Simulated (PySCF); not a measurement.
Structure from NMR data

The spectra below were simulated for a compound C₂H₁₀O₂Si₂.

¹H NMR (300 MHz, computed): δ 5.20 (s, 3H), 4.91 (q, 1H), 3.95 (s, 3H), 0.05 (d, 3H).

¹³C{¹H} NMR (computed): δ 52.4 (CH3), -0.3 (CH3).

How the numbers were obtained: shielding tensors at PBE0/pcSseg-1 (GIAO), geometry from GFN2-xTB, in PySCF (fast rotation and ring inversion assumed for equivalent nuclei, no solvent, one conformer, non-relativistic).

Chemical shifts δ = σref − σ; ¹H (31.72 ppm), ¹³C (186.93 ppm) against TMS, all at this level.

Which of these isomers gave the spectra?
A. CO[SiH2][SiH2]OC
B. CO[Si@H](C)O[SiH3]
C. C[SiH2]OCO[SiH3]
D. [SiH3]COCO[SiH3]

Answers

B. 

1. The formula gives 0 degrees of unsaturation.
2. 2 carbon signals for 2 carbons: no two carbons are equivalent.
3. Carbon types of the structure: 2 × CH3, leaving 4 H on heteroatoms.
4. δC 52.4: methyl carbon bonded to O; the inductive effect lowers its shielding.
5. δC -0.3: methyl carbon bonded to Si; an electropositive neighbour leaves it electron-rich and shielded.
6. δH 4.91: hydrogen on a silicon bonded to C, 2 O.
7. δH 3.95: hydrogen on a methyl carbon bonded to O; its carbon carries O, which withdraws density.
8. δH 0.05: hydrogen on a methyl carbon bonded to Si; an electropositive neighbour shields it, as in TMS itself.

The others: [SiH3]COCO[SiH3] has carbons computed at 96.5, 56.0, with a different DEPT pattern; CO[SiH2][SiH2]OC would give 1 carbon signal, not 2; C[SiH2]OCO[SiH3] has carbons computed at 89.9, 0.5, with a different DEPT pattern.

Shifts are as computed. Against solution values, carbons near 30 ppm lie about +3 ppm off and those near 130 ppm about +5 ppm. Of 1211 compounds with measured shifts, 218 miss one by over three times the rms of a fit or turn the order of signals round; such compounds aren't used in these exercises. No couplings were computed; multiplicities are counted from neighbouring protons, with m where these are inequivalent, close in shift, in a saturated or five-membered ring or joined by F or P, and br s for small geminal =CH2 splittings.

Run times: 4 timed runs behind this (PBE0/pcSseg-1 NMR shielding; inputs of 16 atoms) took 24 to 34 s of wall time each, on one thread of Arm Neoverse N1 or Arm Neoverse V1. The hosts were shared with other jobs, which can slow a run.
